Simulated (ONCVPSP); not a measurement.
# Th: excitation energies, all-electron against ONCV

```
Element                 : Th (Z = 90)
Generator               : ONCVPSP 4.0.1
Type                    : optimised norm-conserving Vanderbilt (ONCV)
Functional              : PBE
Relativity              : scalar-relativistic
Frozen core             : [Xe] 4f14 5d10
Valence charge          : 12
Reference configuration : 6s2 6p6 6d2 7s2
Partial waves           : 6s+7s: rc 2.35 bohr, ncon 4, nbas 8, qcut 5.8 1/bohr, 2 projectors; 6p: rc 2.50 bohr, ncon 4, nbas 7, qcut 5.2 1/bohr, 2 projectors, debl 0.8 Ha; 6d: rc 4.00 bohr, ncon 5, nbas 9, qcut 3.1 1/bohr, 1 projector; f scattering state at 0.05 Ha: rc 3.30 bohr, ncon 4, nbas 8, qcut 3.2 1/bohr, 2 projectors, debl 0.6 Ha
Local potential         : polynomial inside 1.75 bohr (lpopt 4, dvloc0 1 Ha)
Core correction         : Teter function, fcfact 3.75, rcfact 1.45
```

In the p channel the program set the typed energies aside and used -0.857, 0.250 Ha. In the f channel the program set the typed energies aside and used -0.140, 0.460 Ha.

Energies are relative to the spin-unpolarised reference configuration 6s2 6p6 6d2 7s2; without spin polarisation the order of configurations can differ from experiment.

```csv
valence configuration,charge,ΔE all-electron (eV),error AE − PS (meV)
6s2 6p6 6d2 7s1,+1,6.886,-4.1
6s2 6p6 6d2 7s0,+2,19.070,-18
6s2 6p6 6d1 7s0,+3,37.888,-7.8
6s2 6p6 6d1 7s2,+1,6.201,+2.7
```

Levels in the configuration 6s2 6p6 6d2 7s1:

| level | all-electron (eV) | pseudo (eV) |
| --- | --- | --- |
| 6s | -51.901 | -51.922 |
| 6p | -29.331 | -29.336 |
| 6d | -8.652 | -8.649 |
| 7s | -9.457 | -9.462 |

Time and hardware: the ONCVPSP run behind this took 5.7 s on one thread (processor not recorded).
